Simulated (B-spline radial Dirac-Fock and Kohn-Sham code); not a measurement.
**Electron momentum distribution of U⁶²⁺: Compton profiles**

System: uranium as U⁶²⁺, [Ar] 3d10 4s2.

Calculated with a radial finite-basis atomic code, using the impulse approximation on Dirac-Fock densities. pz is in atomic units of momentum; subshell profiles are per electron, for a selection of subshells; open shells are spread over both j values by their weights.

```tsv
pz	J total	J 2s1/2	J 3p3/2	J 3d3/2	J 4s1/2
0	0.9074	0.0266	0.0364	0.0235	0.0945
0.47	0.9047	0.0266	0.0364	0.0235	0.0934
0.64	0.9025	0.0265	0.0364	0.0235	0.0925
0.88	0.8982	0.0265	0.0364	0.0235	0.0907
1.2	0.8906	0.0265	0.0364	0.0235	0.0875
1.6	0.8783	0.0264	0.0364	0.0235	0.0825
2.2	0.8551	0.0262	0.0364	0.0235	0.0731
3	0.8186	0.0259	0.0362	0.0235	0.0589
4.1	0.7656	0.0253	0.0357	0.0235	0.0399
5.6	0.7014	0.0242	0.0342	0.0234	0.0220
7.7	0.6320	0.0223	0.0302	0.0231	0.0137
10	0.5603	0.0198	0.0238	0.0222	0.0132
14	0.4169	0.0151	0.0122	0.0188	0.00729
19	0.2692	0.00966	0.00394	0.0126	0.00192
27	0.1401	0.00387	0.00171	0.00501	0.00143
36	0.07236	0.00130	0.00155	0.00152	0.000579
```

J(0) = 0.9074. The 4s1/2 subshell gives the largest part, 21 %.

Mean momentum ⟨p⟩ by subshell (a.u.): 1s1/2 111, 2s1/2 39.7, 2p1/2 51.4, 2p3/2 41.4, 3s1/2 20.2, 3p1/2 23.9, 3p3/2 21.1, 3d3/2 25.1, 3d5/2 24.2, 4s1/2 12.7.
